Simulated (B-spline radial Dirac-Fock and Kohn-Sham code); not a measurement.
**Ionisation of each subshell: At⁴⁹⁺**

System: the At⁴⁹⁺ ion, configuration [Ar] 3d10 4s2 4p6; nuclear rms radius 5.5391 fm (A = 210).

Model: relaxed Dirac-Fock hole states (ΔSCF) with Breit and QED corrections and a finite nucleus. Program: a B-spline atomic structure program. Electron correlation is not included. Energies are counted from the vacuum level.

All terms are in eV, carry their sign (relaxation lowers the binding energy) and add up to the binding energy; ⟨r⟩ is the mean radius of the orbital in the initial state.

```
  subshell  −ε (Koopmans)  relaxation    Gaunt  retardation  self-energy  vacuum polarisation  binding energy  ⟨r⟩ (bohr)
    K (1s)        98935.1      -61.94  -407.36        39.22      -249.52                55.87         98311.4       0.015
   L1 (2s)        20171.6      -24.43   -48.68         3.77       -38.81                 8.27         20071.7       0.063
L2 (2p1/2)        19469.1      -29.28   -80.76         8.04        -2.02                 0.69               ?       0.052
L3 (2p3/2)        16861.7      -24.95   -53.48        11.96        -3.35                -0.27         16791.6       0.061
   M1 (3s)         6818.4       -5.56   -10.41         0.86        -9.34                 1.96          6795.9       0.163
M2 (3p1/2)         6509.1       -6.41   -16.96         1.53        -0.70                 0.18          6486.7       0.153
M3 (3p3/2)         5893.8       -5.25   -11.09         2.59        -0.90                -0.08          5879.0       0.169
M4 (3d3/2)         5404.5       -7.11    -7.88         0.77         0.64                -0.09          5390.8       0.147
M5 (3d5/2)         5275.3       -6.61    -5.68         0.84         0.30                -0.09          5264.1       0.151
   N1 (4s)         3191.4       -0.71    -3.44         0.36        -3.02                 0.63          3185.3       0.329
N2 (4p1/2)         3044.2       -0.82    -5.41         0.55        -0.22                 0.06          3038.4       0.324
N3 (4p3/2)         2844.5       -0.67    -3.59         0.93        -0.29                -0.03          2840.9       0.347
```

Question: Which binding energy belongs in the row of L2 (2p1/2)?

Answer: 19365.7 eV, the sum of the terms in that row (to rounding).

For the deepest level, K (1s), the Breit terms make up -0.374 % of the binding energy, QED -0.197 % and orbital relaxation -0.063 %.

Spin-orbit splittings: 2p 2574.1 eV, 3p 607.7 eV, 3d 126.7 eV, 4p 197.5 eV.

Going to the tabulated ground configuration of the next ion removes an electron from N3 (4p3/2), computed at 2840.9 eV. NIST lists 2841 ± 4 eV as the ionisation energy of this species (theoretical), +0.13 eV from the computed value, within the stated uncertainty.
